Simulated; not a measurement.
Program: an electronic-structure code.

Input file:

```yaml
crystal:
  periodic: [false, false, false]
  atoms:
    - { symbol: F, position_ang: [-1.957759, 0.657011, 0.495264] }
    - { symbol: Si, position_ang: [-0.3681, 0.96326, 0.408434] }
    - { symbol: Al, position_ang: [0.756889, -1.158478, -0.345321] }
    - { symbol: Cl, position_ang: [-0.14473, -2.201881, -1.930795] }
    - { symbol: H, position_ang: [-0.24455, 2.121665, -0.530251] }
    - { symbol: H, position_ang: [0.068844, 1.351763, 1.749029] }
    - { symbol: H, position_ang: [1.989142, -1.802716, 0.356323] }
basis:
  gaussian: { orbitals: def2-SVP }
hamiltonian:
  xc: { name: BHLYP }
md:
  timestep: 0.5
  n_steps: 25
  ensemble: nvt_langevin
  initial_velocities: maxwell_boltzmann
  seed: 800562
scf:
  lower_state_search: "off"
```

Run as:

```bash
$ dft run input.yaml --threads 1 --pin off --max-ram 2048MiB --backend cpu --events-out ev --progress --plain --runs-dir out
```

Task: What happens when this is run?

Result: The program refused the input.

```
Error: invalid value for `md.temperature`: is required — the nvt_* ensembles, npt_langevin and the maxwell_boltzmann velocity draw need a target temperature in K
```

The BHLYP/def2-SVP dynamics run behind this (7 atoms in its input) lasted 0.02 s of wall time on one thread of Intel Xeon Platinum 8488C (Sapphire Rapids). The host was shared with other jobs. The program was a development build.
